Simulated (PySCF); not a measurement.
# Correlation energy of Po+ (polonium, charge +1)

[Xe] 4f14 5d10 6s2 6p3, high-spin 4S determinant. Computed with PySCF 2.14 in def2-SVP with the def2 core potential (60 electrons), with scalar relativity through the core potential. Frozen: 5s2 5p6 5d10; 5 electrons correlated.

MP2 pair energies summed by pair of shells (mhartree):

| pair | energy | share (%) |
| --- | --- | --- |
| 6s-6p | -23.50 | 65.1 |
| 6p-6p | -8.65 | 24.0 |
| 6s-6s | -3.93 | 10.9 |

Total MP2 correlation energy: -36.08 mhartree.

Same-spin part -10.45 and opposite-spin part -25.62 mhartree; SCS-MP2 scales them by 1/3 and 6/5 to -34.23 mhartree.

```csv
level,correlation energy (mhartree)
CCSD,-45.56
(T),-0.34
CCSD(T),-45.90
```

Diagnostics: T1 = 0.0043, D1 = 0.0078, largest double amplitude 0.050.

Spin-orbit coupling is strong in this species (close to jj coupling), so the high-spin LS determinant is a model state, not a physical level.

Cost of the coupled-cluster step: 0.17 s of wall time on 1 thread of Neoverse-N1 (shared host), for 5 correlated electrons.

Iterations:

```
CC2 = 0
CCSD nocc = (np.int64(4), np.int64(1)), nmo = (17, 17)
frozen orbitals [[0, 1, 2, 3, 4, 5, 6, 7, 8], [0, 1, 2, 3, 4, 5, 6, 7, 8]]
max_cycle = 100
direct = 0
conv_tol = 1e-08
conv_tol_normt = 1e-06
diis_space = 8
diis_start_cycle = 0
Init t2, MP2 energy = -0.0360754582082937
Init E_corr(UCCSD) = -0.0360754582539409
cycle = 1  E_corr(UCCSD) = -0.0434369729839385  dE = -0.00736151473  norm(t1,t2) = 0.032378
cycle = 2  E_corr(UCCSD) = -0.0450362772909282  dE = -0.00159930431  norm(t1,t2) = 0.00843799
cycle = 3  E_corr(UCCSD) = -0.0455713530138304  dE = -0.000535075723  norm(t1,t2) = 0.00254519
cycle = 4  E_corr(UCCSD) = -0.0455637330842157  dE = 7.61992961e-06  norm(t1,t2) = 0.000261143
cycle = 5  E_corr(UCCSD) = -0.0455646024040066  dE = -8.69319791e-07  norm(t1,t2) = 2.12899e-05
cycle = 6  E_corr(UCCSD) = -0.0455643931471745  dE = 2.09256832e-07  norm(t1,t2) = 2.95805e-06
cycle = 7  E_corr(UCCSD) = -0.0455644461444219  dE = -5.29972473e-08  norm(t1,t2) = 6.25336e-07
cycle = 8  E_corr(UCCSD) = -0.0455644314826729  dE = 1.46617489e-08  norm(t1,t2) = 9.26707e-08
cycle = 9  E_corr(UCCSD) = -0.0455644337015265  dE = -2.21885352e-09  norm(t1,t2) = 1.67412e-08
UCCSD converged
E(UCCSD) = -236.499268327753  E_corr = -0.04556443370152646
UCCSD(T) correction = -0.000340571503812098
```

Spin-orbit coupling is strong in this species, so the high-spin LS determinant is a model state.
